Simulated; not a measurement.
Values are calculated unless marked as measured or tabulated.
Question: Species: At+. Configuration: [Hg] 6p4 (the NIST ground configuration). Level of theory: Dirac Kohn-Sham, PBE, spin-unpolarised, spherical densities, point nucleus; open shells are shared between the two j in proportion to 2j + 1 (a radial shooting solver on a logarithmic mesh with Libxc functionals). Some entries of the table are withheld. Estimate them.

orbital     occ.  eigenvalue (eV)  <r^2> (bohr^2)  <r> (bohr)
1s1/2          2        -95767.38       0.0003248     0.01528
2s1/2          2        -17351.75        0.004850     0.06355
2p1/2          2              (1)        0.003395     0.05196
2p3/2          4              (2)        0.004571     0.06126
3s1/2          2        -4239.556         0.03139      0.1652
3p1/2          2        -3937.628         0.02843      0.1559
3p3/2          4        -3351.307         0.03470      0.1728
3d3/2          4        -2861.422         0.02633      0.1498
3d5/2          6        -2738.182         0.02801      0.1549
4s1/2          2        -1005.224          0.1489      0.3630
4p1/2          2        -872.8766          0.1503      0.3632
4p3/2          4        -726.4590          0.1803      0.3983
4d3/2          4        -512.4340          0.1847      0.4000
4d5/2          6        -485.1418          0.1948      0.4110
4f5/2          6        -206.2766          0.2044      0.4149
4f7/2          8        -199.7832          0.2102      0.4208
5s1/2          2        -194.7466          0.6974      0.7893
5p1/2          2        -147.5234          0.7843         (3)
5p3/2          4        -117.7102          0.9535         (4)
5d3/2          4         -50.6866             (5)       1.101
5d5/2          6         -46.7654             (6)       1.138
6s1/2          2         -27.7275           4.159         (7)
6p1/2    1.33333              (8)           5.843       2.270
6p3/2    2.66667              (9)           7.471       2.567

Answer: 
(1) 2p1/2 eigenvalue (eV): -16683.32
(2) 2p3/2 eigenvalue (eV): -14082.55
(3) 5p1/2 <r> (bohr): 0.8348
(4) 5p3/2 <r> (bohr): 0.9204
(5) 5d3/2 <r^2> (bohr^2): 1.391
(6) 5d5/2 <r^2> (bohr^2): 1.486
(7) 6s1/2 <r> (bohr): 1.924
(8) 6p1/2 eigenvalue (eV): -16.9190
(9) 6p3/2 eigenvalue (eV): -13.5602

The calculation behind this took 0.24 s of wall time on one thread (processor not recorded).
